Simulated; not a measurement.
A set of 12 reactions (group exchange), with CCSD(T)/CBS values in kJ/mol:

```json
{"reaction": "`FB1CC1` + BH₃ → `BB1CC1` + H–F", "ΔE": "85.4"}
{"reaction": "`C[Si](O)(F)[SiH3]` + `NCN[SiH3]` → `NC([SiH3])N[SiH3]` + `C[SiH](O)F`", "ΔE": "16.8"}
{"reaction": "`C[SiH](C)CO` + BH₃ → `B[SiH](C)CO` + CH₄", "ΔE": "13.6"}
{"reaction": "`[NH2][Al]([OH])[OH]` + `CC1B[SiH2]1` → `[OH][Al]([OH])[CH]1B[SiH2]1` + CH₃NH₂", "ΔE": "59.1"}
{"reaction": "`S[SiH](Cl)Cl` + CH₃OH → `OC[SiH](S)Cl` + HCl", "ΔE": "102.2"}
{"reaction": "`BN(C)CN` + `[SiH3]O[SiH2][SiH3]` → `B[SiH]([SiH3])O[SiH3]` + `CNCN`", "ΔE": "176.0"}
{"reaction": "`C=C(Cl)[SiH2][SiH3]` + `[AlH3]` → `C=C(Cl)[SiH2][AlH2]` + SiH₄", "ΔE": "-18.4"}
{"reaction": "`C[Se]BCl` + `F[SiH]1[CH2][AlH]1` → `[CH3][Al]1[CH2][SiH]1F` + `ClB[SeH]`", "ΔE": "-48.9"}
{"reaction": "`BCBF` + `[CH3][SnH3]` → `B[CH2][SnH2][CH3]` + `BF`", "ΔE": "1.4"}
{"reaction": "`[NH]=[Ta]([NH2])([OH])[F]` + `CCNCN` → `[NH]=[Ta]([NH2])([NH2])[OH]` + `CCNCF`", "ΔE": "75.7"}
{"reaction": "`FC[NH][ZnH]` + `[BH2][Zn][SiH3]` → `[BH2][Zn][SiH2][ZnH]` + `NCF`", "ΔE": "-13.2"}
{"reaction": "`C[Si@H](N)[Si@@H](N)F` + `[AlH2][Cl]` → `C[SiH](N)[AlH][Cl]` + `N[SiH2]F`", "ΔE": "-9.4"}
```

Computed with an electronic-structure code on PBE0-D4/def2-TZVP structures; ΔE is electronic, products minus reactants. CBS: MP2 limit from def2 TZ/QZ plus the TZ coupled-cluster correction, frozen cores. This one scheme is used for every species. DFT in def2-TZVPP. B3LYP here is the variant with VWN-RPA as its local correlation; programs differ in this. def2 core potentials past Kr. For Se, Sn, Ta outer-core shells are correlated without core-valence functions, which leaves a few kJ/mol of doubt a bond. Scalar relativity is left out up to krypton. Each species was taken in one conformer, which may not be the lowest. Close contacts that the SMILES don't draw, and that count in the energies: Al···Cl 2.59 Å in `C=C(Cl)[SiH2][AlH2]`.

Question: Give the mean, mean absolute and largest difference (level minus CCSD(T)/CBS, kJ/mol) for: PBE0-D4, ωB97X-V, B2PLYP, PBE, PBE0, B3LYP, HF/def2-TZVPP, MP2/def2-TZVPP, SCS-MP2/def2-TZVPP, CCSD/def2-TZVPP, HF/def2-QZVPP, SCS-MP2/def2-QZVPP, HF/CBS(def2), CCSD/CBS(def2). (Estimate.)

Answer: the program gave:
| level | mean | mean absolute | largest |
| --- | --- | --- | --- |
| PBE0-D4 | -2.2 | 6.5 | 13.8 |
| ωB97X-V | 2.2 | 4.3 | 16.0 |
| B2PLYP | 3.5 | 3.8 | 10.6 |
| PBE | -2.9 | 8.0 | -16.3 |
| PBE0 | -1.4 | 7.0 | 17.4 |
| B3LYP | 3.3 | 5.4 | 17.3 |
| HF/def2-TZVPP | 9.1 | 11.3 | 36.3 |
| MP2/def2-TZVPP | 2.4 | 3.9 | 9.2 |
| SCS-MP2/def2-TZVPP | 4.1 | 4.9 | 14.5 |
| CCSD/def2-TZVPP | 2.2 | 3.1 | 9.8 |
| HF/def2-QZVPP | 9.5 | 11.7 | 36.4 |
| SCS-MP2/def2-QZVPP | 3.7 | 4.8 | 11.2 |
| HF/CBS(def2) | 9.6 | 11.7 | 36.4 |
| CCSD/CBS(def2) | 1.2 | 1.9 | 3.8 |

The largest T1 diagnostic in the set is 0.018, for `[NH]=[Ta]([NH2])([OH])[F]` (customary mark 0.02).

CCSD(T)/CBS is a level of theory with its own doubt, and the functionals carry their triple-zeta basis error, so these figures describe this set and don't rank the functionals.

Wall-clock times of runs on species here (2 to 15 atoms): PBE0-D4/def2-TZVPP single point (47 runs), 0.15 to 8 s each on 2 to 4 threads, plus one NVIDIA H100 GPU for 3 of the runs; CCSD(T)/def2-QZVPP single point (9 runs), 0.75 to 87 s each on 2 to 4 threads; wB97X-V/def2-TZVPP single point (47 runs), 0.4 to 17 s each on 2 to 4 threads, plus one NVIDIA H100 GPU for 3 of the runs; PBE0-D4/def2-TZVP relaxation (47 runs), 0.65 s to 3.1 min each on 2 to 4 threads, plus one NVIDIA H100 GPU for 3 of the runs; CCSD(T)/def2-TZVPP single point (44 runs), 0.25 s to 18 min each on 2 to 4 threads, plus one NVIDIA H100 GPU for 3 of the runs; PBE0-D4/def2-TZVP vibrational analysis (33 runs), 1.2 s to 4.7 min each on 2 to 4 threads, plus one NVIDIA H100 GPU for one of the runs. They ran on various AMD EPYC, Arm Neoverse and Intel Xeon processors (where recorded). Some hosts and some GPUs were shared, so the times are rough. The program was a development build.
